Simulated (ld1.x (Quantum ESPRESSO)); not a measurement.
# protactinium, TM: configuration errors across variants

```
Element                 : protactinium
Generator               : ld1.x (Quantum ESPRESSO) 7.5
Type                    : norm-conserving Troullier–Martins (Kleinman–Bylander form)
Functional              : BLYP
Relativity              : scalar-relativistic
Frozen core             : [Xe] 4f14 5d10 6s2
Valence charge          : 11
Reference configuration : 5f2 6p6 6d1 7s2 7p0
Partial waves           : 6p (bound): rc 2.25 bohr; 6d (bound): rc 2.80 bohr; 5f (bound): rc 2.00 bohr; 7s (bound): rc 3.70 bohr
Local potential         : the s channel
Core correction         : Bessel-smoothed model core inside 0.90 bohr
```

All-electron excitation energies from the reference (eV): (1) 5f2 6p6 6d1 7s1 7p0 6.499; (2) 5f2 6p6 6d1 7s0 7p0 18.377; (3) 5f2 6p6 6d0 7s0 7p0 36.229; (4) 5f1 6p6 6d0 7s0 7p0 67.054; (5) 5f3 6p6 6d1 7s0 7p0 8.778; (6) 5f2 6p6 6d2 7s0 7p0 8.004; (7) 5f2 6p6 6d1 7s0 7p1 10.407.

1 further variants failed, have other tests or too few solved ones, and are left out.

Errors AE − PS in meV (a dash: test not solved or not reliable):

```tsv
change	(1)	(2)	(3)	(4)	(5)	(6)	(7)	bound ghosts
base	-6.7	-30	-42	-188	-429	-34	-509	none
wave 7s (bound): rc 3.70 bohr becomes 7s (bound): rc 2.70 bohr	-1.3	-21	-49	-362	-260	-23	-349	none
wave 7s (bound): rc 3.70 bohr becomes 7s (bound): rc 3.30 bohr	-6.4	-29	-43	-199	-421	-33	-500	none
wave 7s (bound): rc 3.70 bohr becomes 7s (bound): rc 3.60 bohr	-6.7	-29	-40	-182	-431	-35	-510	none
wave 7s (bound): rc 3.70 bohr becomes 7s (bound): rc 4.34 bohr	-5.8	-39	-89	-355	-377	-24	-497	none
wave 7s (bound): rc 3.70 bohr becomes 7s (bound): rc 4.82 bohr	-5.9	-64	-178	-612	-314	-14	-512	none
wave 7s (bound): rc 3.70 bohr becomes 7s (bound): rc 5.12 bohr	-7.3	-101	-284	-889	-255	-9.8	-545	none
wave 7s (bound): rc 3.70 bohr becomes 7s (bound): rc 5.44 bohr	-9.2	-136	-375	-1111	-214	-9.4	-579	none
```

Give the same row for: wave 7s (bound): rc 3.70 bohr becomes 7s (bound): rc 3.96 bohr.

-6.4, -30, -49, -217, -418, -32, -504; bound ghosts: none.

Cost: 9 timed runs behind this needed 2.8 to 2.9 s of wall time each (median 2.9 s), on one thread (processor not recorded).
